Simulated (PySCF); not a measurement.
Al₂H₈N₂, neutral, multiplicity 1.

```xyz
12

Al     0.0000     0.0000    -1.4302
Al     0.0000     0.0000     1.4302
N      0.0000    -1.3637     0.0000
H      0.8173    -1.9781     0.0000
H     -0.8173    -1.9781     0.0000
H     -1.4001     0.0000    -2.1828
H      1.4001     0.0000    -2.1828
N      0.0000     1.3637     0.0000
H      0.8173     1.9781     0.0000
H     -0.8173     1.9781     0.0000
H     -1.4001     0.0000     2.1828
H      1.4001     0.0000     2.1828
```

Geometry: B3LYP-D3(BJ)/def2-SVP. The isomer is the one that the SMILES or the coordinates give; other isomers of the formula were not compared.

Computed with PySCF with PBE0/pcSseg-1. Non-relativistic, no solvent.

Problem. Give the absolute GIAO shielding of each atom: isotropic value and principal components (ppm). (The exact figures need the calculation; the answer reports its results.)

Solution. 
```
atom  σ(iso)    σ11    σ22    σ33  span
----  ------  -----  -----  -----  ----
Al1    422.5  398.1  409.1  460.2  62.1
Al2    422.5  398.1  409.1  460.2  62.1
N3     238.9  228.6  235.4  252.7  24.1
H4      30.3   24.7   25.5   40.8  16.1
H5      30.3   24.7   25.5   40.8  16.1
H6      27.0   24.3   24.9   31.9   7.6
H7      27.0   24.3   24.9   31.9   7.6
N8     238.9  228.6  235.4  252.7  24.1
H9      30.3   24.7   25.5   40.8  16.1
H10     30.3   24.7   25.5   40.8  16.1
H11     27.0   24.3   24.9   31.9   7.6
H12     27.0   24.3   24.9   31.9   7.6
```
